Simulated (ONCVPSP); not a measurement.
# Br (Z = 35): ONCV pseudisation with PBE, scalar-relativistic reference atom.

Br (Z = 35), optimised norm-conserving Vanderbilt (ONCV), made with ONCVPSP 4.0.1 (PBE, scalar-relativistic). Core [Ar] 3d10, reference 4s2 4p4.5 (charge +0.5). Waves: 4s: rc 1.15 bohr, ncon 4, nbas 7, qcut 4.6 1/bohr, 3 projectors, debl 1.6 Ha; 4p: rc 1.10 bohr, ncon 4, nbas 7, qcut 8.7 1/bohr, local; d scattering state at 0.05 Ha: rc 1.10 bohr, ncon 5, nbas 9, qcut 8.7 1/bohr, 2 projectors, debl 0.3 Ha. Local part: the p channel. Core correction: Teter function, fcfact 5.25, rcfact 1.3.

(1) Does the generator finish with these settings?

## Answers

(1) No. ONCVPSP 4.0.1 stopped with "optimize: ERROR ps0norm > uunorm, code will stop": the continuity conditions at rc already need more norm inside rc than the all-electron wave has, so norm conservation cannot be met. It happened in the s channel.

Cost: the ONCVPSP run behind this lasted 0.29 s of wall time on one thread (processor not recorded).
